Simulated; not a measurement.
The numbers below are computed, except where a source is named.
Question: Code: a radial shooting solver on a logarithmic mesh with Libxc functionals. Model: scalar-relativistic Kohn-Sham, PBE, spin-polarised, spherical densities, finite nucleus; open shells are filled with parallel spins first (spin-orbit coupling, left out, can overturn this in heavy ions); Fermi nuclear charge, rms radius of each element as measured or else 0.836 A^(1/3) + 0.57 fm. Each species is in its NIST ground configuration. Rank Sg, Bh, Rf, Db, Hs by mean radius of the outermost orbital (bohr), largest first.

Answer: Rf 3.33, Db 3.21, Sg 3.10, Bh 3.01, Hs 2.87.

Time and hardware: 10 timed runs behind this took 0.35 to 0.43 s of wall time each (median 0.39 s), on one thread (processor not recorded).
